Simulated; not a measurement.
Values are calculated unless marked as measured or tabulated.
The thorium ion Th2+, 88 electrons, occupied as [Rn] 5f1 7p1 (not the ground configuration). Code: a radial shooting solver on a logarithmic mesh with Libxc functionals. Model: Dirac Kohn-Sham, PBE, spin-unpolarised, spherical densities, point nucleus; open shells fill j = l - 1/2 first.

Radial electron density D(r) = 4 pi r^2 rho(r):

```
   r/bohr * D(r) (the largest magnitude, 168, reaches the edge; | marks zero)
0.0007664 |    *
 0.001064 |      *
 0.001465 |          *
 0.002018 |               *
 0.002801 |                      *
 0.003857 |                              *
 0.005312 |                                      *
 0.007374 |                                           *
  0.01016 |                                            *
  0.01398 |                                         *
  0.01941 |                                       *
  0.02673 |                                            *
  0.03711 |                                                      *
  0.05111 |                                                      *
  0.07038 |                                             *
  0.09771 |                                                 *
   0.1346 |                                                    *
   0.1853 |                                    *
   0.2572 |                                   *
   0.3542 |                                  *
   0.4878 |                 *
   0.6772 |           *
   0.9326 |       *
    1.284 |   *
    1.783 | *
    2.455 |*
    3.381 *
    4.694 *
    6.464 *
    8.901 *
```

D(r) has 4 maxima, at r = 0.00915, 0.0436, 0.121, 0.302 bohr, and minima at 0.0187, 0.0769, 0.216 bohr, inside which lie 2.06, 10.95, 30.12 electrons.

Cost: the calculation behind this took 0.3 s of wall time on one thread of Arm Neoverse N1. The host was shared with other jobs, which can slow a run.
